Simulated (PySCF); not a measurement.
Intended: H₆PSi₂ (SMILES [SiH3][P][SiH3]), doublet, at a GFN2-xTB geometry, CCSD/STO-3G (PySCF).

Input for PySCF:
```python
from pyscf import gto, scf, cc

mol = gto.M(
    atom='''
Si    1.71516953   -0.02407226    0.40586516
P    -0.01171265   -0.32688551   -0.96401839
Si   -1.70604912    0.27861140    0.34479646
H     2.90877293   -0.43611419   -0.32837985
H     1.82873691    1.38396675    0.79412636
H     1.57325971   -0.83041285    1.62069765
H    -1.80072187   -0.60210178    1.51167243
H    -2.91838096    0.16796599   -0.46241631
Hh    -1.54366261    1.65643084    0.81531288
''',
    basis='sto-3g',
    spin=1,
    verbose=5,
)

mf = scf.UHF(mol)
mf.kernel()

mycc = cc.CCSD(mf)
mycc.kernel()
print('E(CCSD) = %.10f' % mycc.e_tot)
```

It wrote (shortened):

```
Traceback (most recent call last):
  File "input.py", line 3, in <module>
  File "site-packages/pyscf/gto/mole.py", line 119, in M
  File "site-packages/pyscf/gto/mole.py", line 2558, in build
  File "site-packages/pyscf/gto/mole.py", line 394, in format_atom
  File "site-packages/pyscf/gto/mole.py", line 394, in <listcomp>
  File "site-packages/pyscf/gto/mole.py", line 373, in str2atm
  File "site-packages/pyscf/data/elements.py", line 1218, in _atom_symbol
RuntimeError: Unsupported atom symbol HH
```

Question: Find the mistake and give the fix.

Answer: The element symbol of atom 9 was typed as Hh. The program stops before any SCF cycle: `RuntimeError: Unsupported atom symbol HH`. Mend: type H.
```diff
-Hh    -1.54366261    1.65643084    0.81531288
+H    -1.54366261    1.65643084    0.81531288
 ''',
```
The mended run converges to -911.76092 Eh.
